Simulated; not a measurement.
Relaxations of different proposals for one formula. SiH(OH). Multiplicity 1 throughout.

Calculation: frozen-core CCSD(T)/def2-TZVP, restricted.

```json
[
 {"": "A", "start": "bent 120", "first stationary point": "minimum", "final structure": "same bonds, bent, 95°", "point group": "Cs", "ΔE (kcal/mol)": "0.0"},
 {"": "B", "start": "bent 150", "first stationary point": "minimum", "final structure": "same bonds, bent, 95°", "point group": "Cs", "ΔE (kcal/mol)": "0.0"},
 {"": "C", "start": "bent 90", "first stationary point": "minimum", "final structure": "same bonds, bent, 95°", "point group": "Cs", "ΔE (kcal/mol)": "0.0"},
 {"": "D", "start": "linear", "first stationary point": "minimum", "final structure": "same bonds, bent, 98°", "point group": "Cs", "ΔE (kcal/mol)": "0.2"}
]
```

The start shapes and angles refer to H–Si–O; Si–O–H is bent in every start. A, B and C end as the planar trans conformer, D as the planar cis conformer. ΔE is the electronic energy of the final structure above the lowest one found. Bonds are judged by distance (1.2 times the sum of covalent radii, 1.32 for bridging hydrogen, 1.5 where pieces are held stiffly; atoms across a flat four-ring of two O, N, S or halogen bridges, and doubly bridged s-block atoms, are not joined). An optimiser finds the nearest stationary point, so a lower structure may exist.
The log notes that the restricted HF determinant, a minimum among restricted ones, is lowered by spin polarisation, as is common in HF with low-lying triplets, stretched bonds or diradicals.
